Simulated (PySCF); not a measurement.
# Steps of a relaxation of [Ra(NC)]+

[Ra(NC)]+ (singlet). PySCF 2.14.0, RKS PBE, Ra CRENBL with ECP78, N def2-SVP, C def2-SVP; non-relativistic Hamiltonian with scalar-relativistic core potentials where named; density fitting; no spin-orbit coupling. Origin of the start: template. Columns: position (Å) and force (eV/Å). Energies are counted from the last step; some of the 5 steps are shown. Forces carry noise of the integration grid, about 0.01 to 0.03 eV/Å.

Run from Python with OMP_NUM_THREADS=2. Where DIIS fails, smearing, a level shift and second-order steps follow.
It took 5.6 s on 2 threads of Intel(R) Xeon(R) Platinum 8375C CPU @ 2.90GHz (Ice Lake) (shared host), from the converged density of the start.

```xyz
3
step 0  E = 0.219 eV
Ra    0.0000    0.0000   -0.3335     0.00    0.00    1.60
N     0.0000    0.0000    2.3542     0.00    0.00   -3.42
C     0.0000    0.0000    3.5342     0.00    0.00    1.82
```

```xyz
3
step 1  E = 0.098 eV
Ra    0.0000    0.0000   -0.2866     0.00    0.00    1.14
N     0.0000    0.0000    2.3116     0.00    0.00    0.69
C     0.0000    0.0000    3.5299     0.00    0.00   -1.83
```

```xyz
3
step 3  E = 0.000 eV
Ra    0.0000    0.0000   -0.1915     0.00    0.00   -0.03
N     0.0000    0.0000    2.2731     0.00    0.00    0.06
C     0.0000    0.0000    3.4733     0.00    0.00   -0.03
```

Question: Where does the relaxation end?

Answer: It converges at step 4 in C∞v:
```xyz
3
step 4  E = 0
Ra    0.0000    0.0000   -0.1939
N     0.0000    0.0000    2.2745
C     0.0000    0.0000    3.4743
```

Question: How did the contacts change?

Answer: 
```tsv
contact	start (Å)	end (Å)
Ra1–N2 (NC)	2.688	2.468
```
